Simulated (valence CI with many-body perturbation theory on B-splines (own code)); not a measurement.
## Bk⁶⁶⁺: E2, M1 decay

Calculated by valence CI with perturbative core correlation (CI+MBPT): three valence electrons over a frozen Dirac-Fock core [Ar] 3d10, a basis of 11 s, 11 p, 9 d, 7 f, 5 g, 2 h, 1 i functions for each j, with the one-electron correlation potential Σ1, the two-electron term Σ2, the three-electron term Σ3, Breit, model QED; selected CI, second order for the rest (own B-spline code, finite nucleus).

The last digits are not significant, and no measured levels were compared; by estimate large intervals hold to a few tenths of a per cent, small ones and those within an open d or f shell to about a per cent.

Lines 1 to 6 of 6 in falling wavelength, among levels below 1539.9 eV, chosen from the decays that carry over 1 % of a level's rate. Wavelengths and rates use the calculated energies. Electric multipoles are in the length gauge, E1 and E2 with the static RPA response of the core. S is in atomic units (e²a₀⁴ for E2 and M2, e²a₀⁶ for E3), for M1 in squared Bohr magnetons. Weak lines are less certain than strong ones. Lines between different terms over intervals too small for the method are left out, as are lines whose strength nearly cancels.

Levels are named by their leading jj configuration (3d3/2^4 stands for four electrons in 3d with j = 3/2), which in mixed levels can hold well under half, so a name can repeat and another be missing. Letters in brackets count levels of one name in rising energy.

```json
{"λ vac (nm)": "3.120", "Upper": "(4s 4p3/2 4d5/2) J=9/2", "Lower": "(4s 4p1/2 4d5/2) J=7/2", "Type": "M1", "A (s⁻¹)": "3.15e+08", "S (a.u.)": "3.55e+00"}
{"λ vac (nm)": "3.120", "Upper": "(4s 4p3/2 4d5/2) J=9/2", "Lower": "(4s 4p1/2 4d5/2) J=7/2", "Type": "E2", "A (s⁻¹)": "1.86e+07", "S (a.u.)": "4.90e-03"}
{"λ vac (nm)": "3.043", "Upper": "(4s 4p3/2 4d5/2) J=9/2", "Lower": "(4s 4p1/2 4d5/2) J=5/2 [a]", "Type": "E2", "A (s⁻¹)": "3.61e+07", "S (a.u.)": "8.41e-03"}
{"λ vac (nm)": "2.934", "Upper": "(4s^2 4p3/2) J=3/2", "Lower": "(4s^2 4p1/2) J=1/2", "Type": "M1", "A (s⁻¹)": "3.28e+08", "S (a.u.)": "1.23e+00"}
{"λ vac (nm)": "2.934", "Upper": "(4s^2 4p3/2) J=3/2", "Lower": "(4s^2 4p1/2) J=1/2", "Type": "E2", "A (s⁻¹)": "6.75e+07", "S (a.u.)": "5.24e-03"}
{"λ vac (nm)": "1.526", "Upper": "(4s 4p1/2 4d3/2) J=5/2", "Lower": "(4s^2 4p1/2) J=1/2", "Type": "E2", "A (s⁻¹)": "1.21e+09", "S (a.u.)": "5.37e-03"}
```

Run time: the run behind this took 2.1 min (wall time) on one thread of Arm Neoverse V1. The host was shared with other jobs, which can slow a run.
